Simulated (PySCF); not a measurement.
**Ionisation energy of Hs⁶⁷⁺ by level of theory**

Hs⁶⁷⁺ [Kr] 4d5 (6S) → Hs⁶⁸⁺ [Kr] 4d4 (5D), as a difference of total energies. Calculation: PySCF 2.14, in an even-tempered Gaussian basis (17 s from 11 bohr⁻², ratio 2.5; 14 p from 15 bohr⁻², ratio 2.5; 8 d from 15 bohr⁻², ratio 2.5; 4 f from 65 bohr⁻², ratio 2.7; 3 g from 97 bohr⁻², ratio 2.7); the spin-free X2C one-electron Hamiltonian (Gaussian nucleus). Correlated levels: outer shells: [Ar] 3d10 frozen; virtual orbitals above 40 to 60 times the deepest correlated orbital energy dropped. The calculations carry no spin-orbit coupling.

```csv
method,ionisation energy (eV)
UHF,4865.6
LDA,4864.3
PBE,4864.6
PBE0,4865.3
r2SCAN,4866.2
TPSS,4864.2
MN15,4861.1
MP2 (outer shells),4865.5
SCS-MP2 (outer shells),4865.2
```

Spin-orbit coupling is strong in these open shells (close to jj coupling). The scalar numbers leave it out and a first-order estimate fails, so it can dominate the gap to the real levels.

Breit and QED terms and the two-electron picture change are absent.

For comparison: 4790 ± 40 eV (theoretical estimate listed by NIST; NIST Atomic Spectra Database, ionization energies).
